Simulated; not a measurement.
# Nudged elastic band run: C$_{2}$H$_{10}$OSi$_{2}$

Input:

```yaml
crystal:
  periodic: [false, false, false]
  atoms:
    - { symbol: C, position_ang: [-2.302444, -0.624834, -1.006583] }
    - { symbol: C, position_ang: [-0.933512, -0.615273, -0.29344] }
    - { symbol: O, position_ang: [0.032802, 0.008903, -1.181248] }
    - { symbol: Si, position_ang: [1.576352, 0.01088, -0.409569] }
    - { symbol: Si, position_ang: [1.664969, 1.192458, 1.505213] }
    - { symbol: H, position_ang: [-2.240627, -1.200461, -1.943372] }
    - { symbol: H, position_ang: [-3.065479, -1.083517, -0.357578] }
    - { symbol: H, position_ang: [-2.613332, 0.403832, -1.247734] }
    - { symbol: H, position_ang: [-0.656224, -1.668826, -0.031051] }
    - { symbol: H, position_ang: [-1.037461, -0.066401, 0.678153] }
    - { symbol: H, position_ang: [1.986309, -1.363414, -0.132779] }
    - { symbol: H, position_ang: [2.470102, 0.563577, -1.411171] }
    - { symbol: H, position_ang: [1.283505, 2.57635, 1.304408] }
    - { symbol: H, position_ang: [0.79639, 0.638196, 2.525358] }
    - { symbol: H, position_ang: [3.016651, 1.177832, 2.030593] }
basis:
  gaussian: { orbitals: STO-3G }
hamiltonian:
  xc: lda
neb:
  order_check: false
  images: 5
  f_tol: 0.03
  max_iterations: 60
  final_atoms:
    - { symbol: C, position_ang: [-2.10218053, -0.62205307, -0.94353067] }
    - { symbol: C, position_ang: [-0.80528203, -0.67167333, -0.12947706] }
    - { symbol: O, position_ang: [0.33048414, -0.13660276, -0.92313621] }
    - { symbol: Si, position_ang: [2.0380394, -0.53596817, -0.04043843] }
    - { symbol: Si, position_ang: [1.62795786, 1.11987533, 1.49604892] }
    - { symbol: H, position_ang: [-2.03395647, -1.26900428, -1.83436547] }
    - { symbol: H, position_ang: [-2.93455598, -0.98304731, -0.31778755] }
    - { symbol: H, position_ang: [-2.3220363, 0.40945108, -1.26190811] }
    - { symbol: H, position_ang: [-0.55804845, -1.70596452, 0.2086728] }
    - { symbol: H, position_ang: [-0.8454692, -0.01363525, 0.76546356] }
    - { symbol: H, position_ang: [0.32719434, -0.72573587, -1.76502769] }
    - { symbol: H, position_ang: [2.64617609, 0.4667094, -0.96777408] }
    - { symbol: H, position_ang: [1.02822637, 2.34926101, 0.99285204] }
    - { symbol: H, position_ang: [0.7387893, 0.72152407, 2.57828527] }
    - { symbol: H, position_ang: [2.84266245, 1.54616568, 2.17132269] }
  initial_path:
    images:
      - { positions_ang: [[-2.302444, -0.624834, -1.006583], [-0.933512, -0.615273, -0.29344], [0.032802, 0.008903, -1.181248], [1.576352, 0.01088, -0.409569], [1.664969, 1.192458, 1.505213], [-2.240627, -1.200461, -1.943372], [-3.065479, -1.083517, -0.357578], [-2.613332, 0.403832, -1.247734], [-0.656224, -1.668826, -0.031051], [-1.037461, -0.066401, 0.678153], [1.986309, -1.363414, -0.132779], [2.470102, 0.563577, -1.411171], [1.283505, 2.57635, 1.304408], [0.79639, 0.638196, 2.525358], [3.016651, 1.177832, 2.030593]] }
      - { positions_ang: [[-2.26874587, -0.64734918, -1.00606879], [-0.94284087, -0.71267733, -0.28407058], [0.02869627, -0.0132352, -1.06087866], [1.60341587, -0.02579061, -0.32105691], [1.7155804, 1.26639908, 1.52430895], [-2.19864959, -1.0781278, -1.99305301], [-3.05346571, -1.14781008, -0.45048308], [-2.57781023, 0.40862391, -1.14389102], [-0.66154274, -1.75875426, -0.1333968], [-1.06260879, -0.27248467, 0.72639412], [1.64802786, -1.20847502, -0.37295044], [2.51011011, 0.43672468, -1.34053729], [1.37340895, 2.66518716, 1.22980984], [0.79572673, 0.81062303, 2.57330638], [3.06869861, 1.22644831, 2.08176729]] }
      - { positions_ang: [[-2.23504774, -0.66986436, -1.00555458], [-0.95216975, -0.81008166, -0.27470115], [0.02459054, -0.03537341, -0.94050932], [1.63047974, -0.06246122, -0.23254481], [1.76619181, 1.34034016, 1.5434049], [-2.15667218, -0.95579461, -2.04273402], [-3.04145243, -1.21210317, -0.54338817], [-2.54228846, 0.41341581, -1.04004805], [-0.66686147, -1.84868251, -0.23574259], [-1.08775658, -0.47856835, 0.77463523], [1.30974671, -1.05353604, -0.61312188], [2.55011822, 0.30987235, -1.26990358], [1.4633129, 2.75402431, 1.15521167], [0.79506346, 0.98305005, 2.62125477], [3.12074622, 1.27506463, 2.13294158]] }
      - { positions_ang: [[-2.20134961, -0.69237954, -1.00504037], [-0.96149862, -0.90748599, -0.26533173], [0.02048481, -0.05751161, -0.82013998], [1.65754361, -0.09913182, -0.14403272], [1.81680321, 1.41428124, 1.56250085], [-2.11469476, -0.83346141, -2.09241503], [-3.02943914, -1.27639625, -0.63629325], [-2.5067667, 0.41820772, -0.93620507], [-0.67218021, -1.93861077, -0.33808839], [-1.11290438, -0.68465202, 0.82287635], [0.97146557, -0.89859706, -0.85329332], [2.59012634, 0.18302003, -1.19926987], [1.55321686, 2.84286147, 1.08061351], [0.7944002, 1.15547708, 2.66920315], [3.17279383, 1.32368094, 2.18411587]] }
      - { positions_ang: [[-2.16829325, -0.66893739, -0.98453714], [-0.90942643, -0.82888177, -0.22004684], [0.12381792, -0.08387533, -0.85447205], [1.78437554, -0.24474394, -0.10950129], [1.75385476, 1.31614593, 1.54035021], [-2.087782, -0.97864237, -2.00639851], [-2.99781142, -1.17861327, -0.53012468], [-2.4451899, 0.41528884, -1.04477275], [-0.63413629, -1.86106202, -0.15583466], [-1.02375932, -0.46097977, 0.80373875], [0.75670849, -0.84097666, -1.15720477], [2.60880959, 0.27758315, -1.12210461], [1.37822003, 2.67832798, 1.05135969], [0.77586323, 1.01082608, 2.63889719], [3.06275004, 1.39784252, 2.17985147]] }
      - { positions_ang: [[-2.13523689, -0.64549523, -0.96403391], [-0.85735423, -0.75027755, -0.17476195], [0.22715103, -0.11023904, -0.88880413], [1.91120747, -0.39035605, -0.07496986], [1.69090631, 1.21801063, 1.51819957], [-2.06086923, -1.12382332, -1.92038199], [-2.9661837, -1.08083029, -0.42395612], [-2.3836131, 0.41236996, -1.15334043], [-0.59609237, -1.78351327, 0.02641907], [-0.93461426, -0.23730751, 0.78460116], [0.54195142, -0.78335627, -1.46111623], [2.62749284, 0.37214628, -1.04493935], [1.2032232, 2.51379449, 1.02210587], [0.75732626, 0.86617507, 2.60859123], [2.95270625, 1.4720041, 2.17558708]] }
      - { positions_ang: [[-2.10218053, -0.62205307, -0.94353067], [-0.80528203, -0.67167333, -0.12947706], [0.33048414, -0.13660276, -0.92313621], [2.0380394, -0.53596817, -0.04043843], [1.62795786, 1.11987533, 1.49604892], [-2.03395647, -1.26900428, -1.83436547], [-2.93455598, -0.98304731, -0.31778755], [-2.3220363, 0.40945108, -1.26190811], [-0.55804845, -1.70596452, 0.2086728], [-0.8454692, -0.01363525, 0.76546356], [0.32719434, -0.72573587, -1.76502769], [2.64617609, 0.4667094, -0.96777408], [1.02822637, 2.34926101, 0.99285204], [0.7387893, 0.72152407, 2.57828527], [2.84266245, 1.54616568, 2.17132269]] }
```

Command:

```bash
$ dft run input.yaml --threads 1 --pin off --max-ram 2048MiB --backend cpu --events-out ev --progress --plain --runs-dir out
```

Output, in part (warnings, iteration lines, the closing report on the highest movable image, with atoms numbered from 0):

```
NEB end point (image 0): max|allowed force component| = 1.118e-2 eV/Å (the criterion of neb.relax_end_points is 1.000e-2)
NEB end point (image 6): max|allowed force component| = 1.788e-2 eV/Å (the criterion of neb.relax_end_points is 1.000e-2)
NEB iter   1: max|band force component| = 1.736e1 eV/Å  barrier→ = 5.3907 eV  barrier← = 2.8327 eV  Δτ_max = 0.2000 Å  (159 SCF iters)
NEB iter   2: max|band force component| = 5.579e0 eV/Å  barrier→ = 3.5713 eV  barrier← = 1.0133 eV  Δτ_max = 0.1987 Å  (131 SCF iters)
NEB iter   3: max|band force component| = 2.186e0 eV/Å  barrier→ = 3.0111 eV  barrier← = 0.4532 eV  Δτ_max = 0.1997 Å  (127 SCF iters)
NEB iter   4: max|band force component| = 1.127e0 eV/Å  barrier→ = 2.8887 eV  barrier← = 0.3307 eV  Δτ_max = 0.2000 Å  (127 SCF iters)
NEB iter   5: max|band force component| = 1.438e0 eV/Å  barrier→ = 2.8463 eV  barrier← = 0.2883 eV  Δτ_max = 0.1972 Å  (124 SCF iters)
NEB iter   6: max|band force component| = 6.025e-1 eV/Å  barrier→ = 2.8099 eV  barrier← = 0.2519 eV  Δτ_max = 0.1978 Å  (126 SCF iters)
NEB iter   7: max|band force component| = 5.114e-1 eV/Å  barrier→ = 2.7744 eV  barrier← = 0.2165 eV  Δτ_max = 0.2000 Å  (123 SCF iters)
NEB iter   8: max|band force component| = 6.959e-1 eV/Å  barrier→ = 2.7130 eV  barrier← = 0.1551 eV  Δτ_max = 0.0999 Å  (124 SCF iters)
NEB iter   9: max|band force component| = 4.144e-1 eV/Å  barrier→ = 2.6575 eV  barrier← = 0.0995 eV  CI = image 4  Δτ_max = 0.0983 Å  (127 SCF iters)
NEB iter  10: max|band force component| = 1.049e0 eV/Å  barrier→ = 2.7345 eV  barrier← = 0.1765 eV  CI = image 4  Δτ_max = 0.0501 Å  (129 SCF iters)
NEB iter  11: max|band force component| = 7.907e-1 eV/Å  barrier→ = 2.7393 eV  barrier← = 0.1813 eV  CI = image 4  Δτ_max = 0.1007 Å  (128 SCF iters)
NEB iter  12: max|band force component| = 4.092e-1 eV/Å  barrier→ = 2.7590 eV  barrier← = 0.2011 eV  CI = image 4  Δτ_max = 0.1367 Å  (127 SCF iters)
NEB iter  13: max|band force component| = 6.565e-1 eV/Å  barrier→ = 2.8168 eV  barrier← = 0.2588 eV  CI = image 4  Δτ_max = 0.0682 Å  (126 SCF iters)
NEB iter  14: max|band force component| = 5.139e-1 eV/Å  barrier→ = 2.8249 eV  barrier← = 0.2669 eV  CI = image 4  Δτ_max = 0.0881 Å  (125 SCF iters)
NEB iter  15: max|band force component| = 5.330e-1 eV/Å  barrier→ = 2.8561 eV  barrier← = 0.2981 eV  CI = image 4  Δτ_max = 0.1107 Å  (122 SCF iters)
NEB iter  16: max|band force component| = 3.933e-1 eV/Å  barrier→ = 2.8490 eV  barrier← = 0.2910 eV  CI = image 4  Δτ_max = 0.1379 Å  (121 SCF iters)
NEB iter  17: max|band force component| = 1.364e0 eV/Å  barrier→ = 2.8587 eV  barrier← = 0.3007 eV  CI = image 4  Δτ_max = 0.0677 Å  (126 SCF iters)
NEB iter  18: max|band force component| = 1.909e-1 eV/Å  barrier→ = 2.8383 eV  barrier← = 0.2804 eV  CI = image 4  Δτ_max = 0.1357 Å  (120 SCF iters)
NEB iter  19: max|band force component| = 6.499e-1 eV/Å  barrier→ = 2.8367 eV  barrier← = 0.2787 eV  CI = image 4  Δτ_max = 0.0683 Å  (120 SCF iters)
NEB iter  20: max|band force component| = 2.987e-1 eV/Å  barrier→ = 2.8359 eV  barrier← = 0.2779 eV  CI = image 4  Δτ_max = 0.0941 Å  (111 SCF iters)
NEB iter  21: max|band force component| = 5.358e-1 eV/Å  barrier→ = 2.8358 eV  barrier← = 0.2779 eV  CI = image 4  Δτ_max = 0.0467 Å  (128 SCF iters)
NEB iter  22: max|band force component| = 7.790e-2 eV/Å  barrier→ = 2.8346 eV  barrier← = 0.2766 eV  CI = image 4  Δτ_max = 0.0243 Å  (127 SCF iters)
NEB iter  23: max|band force component| = 8.145e-2 eV/Å  barrier→ = 2.8342 eV  barrier← = 0.2762 eV  CI = image 4  Δτ_max = 0.0121 Å  (100 SCF iters)
NEB iter  24: max|band force component| = 2.895e-2 eV/Å  barrier→ = 2.8340 eV  barrier← = 0.2760 eV  CI = image 4  Δτ_max = 0.0000 Å  (213 SCF iters)
Total energy: -19698.53739631 eV, -723.9078971663 hartree
Atom 0 at    -2.171813    -0.736367    -0.944269 Å, force    -0.002873    -0.000227    -0.001379 eV/Å
Atom 1 at    -0.865730    -0.331700    -0.238504 Å, force     0.001856    -0.000880     0.019239 eV/Å
Atom 2 at     0.188304    -0.076989    -1.238950 Å, force     0.000856     0.009600    -0.020956 eV/Å
Atom 3 at     1.902679    -0.197206    -0.357383 Å, force     0.003950    -0.006096     0.012328 eV/Å
Atom 4 at     1.655880     0.955131     1.577062 Å, force    -0.001128     0.003673    -0.006464 eV/Å
Atom 5 at    -2.033143    -1.673470    -1.506499 Å, force    -0.001717     0.000124    -0.000492 eV/Å
Atom 6 at    -2.966692    -0.888411    -0.196247 Å, force    -0.002155     0.001296    -0.001563 eV/Å
Atom 7 at    -2.491041     0.051833    -1.644143 Å, force     0.000773     0.001420    -0.000328 eV/Å
Atom 8 at    -0.543753    -1.130044     0.471437 Å, force     0.001697     0.000347    -0.004158 eV/Å
Atom 9 at    -1.012166     0.600393     0.354414 Å, force    -0.001735    -0.003625     0.001157 eV/Å
Atom 10 at     0.881585    -1.122538    -1.225376 Å, force     0.001134    -0.005260     0.001638 eV/Å
Atom 11 at     2.563417     0.818063    -1.193259 Å, force    -0.001589     0.001132     0.001415 eV/Å
Atom 12 at     1.111445     2.294028     1.420140 Å, force    -0.002306    -0.001644     0.000721 eV/Å
Atom 13 at     0.807310     0.277597     2.539395 Å, force     0.002190    -0.002391     0.000045 eV/Å
Atom 14 at     2.951718     1.108981     2.211384 Å, force     0.001045     0.002531    -0.001203 eV/Å
Dipole moment:    -0.333302    -0.199727    -0.009539 e Å
```

It converged. Neighbouring images differ by up to 1.7 eV, so the band resolves the path poorly. A vibrational analysis at the climbing image gives one clearly imaginary mode, 696i cm⁻¹: a first-order saddle point. The orbitals stay closed-shell, which can raise the energy where a bond breaks towards radicals; this wasn't checked here. Limits of this set-up: minimal basis.

Final band (atoms are numbered from 1 in the order of the input):

| image | path coordinate (Å) | energy (eV) | Si4–H11 (Å) | O3–H11 (Å) |
| --- | --- | --- | --- | --- |
| 0 | 0.00 | 0.00 | 1.46 | 2.61 |
| 1 | 0.78 | 0.01 | 1.46 | 2.60 |
| 2 | 1.56 | 0.08 | 1.46 | 2.54 |
| 3 | 2.33 | 1.13 | 1.45 | 2.06 |
| 4 | 3.11 | 2.83 | 1.63 | 1.25 |
| 5 | 4.19 | 2.58 | 2.38 | 1.03 |
| 6 | 5.28 | 2.56 | 2.44 | 1.03 |

The run took 3.9 min on 1 thread of Arm Neoverse V2 (shared host), peak memory 0.1 GiB.
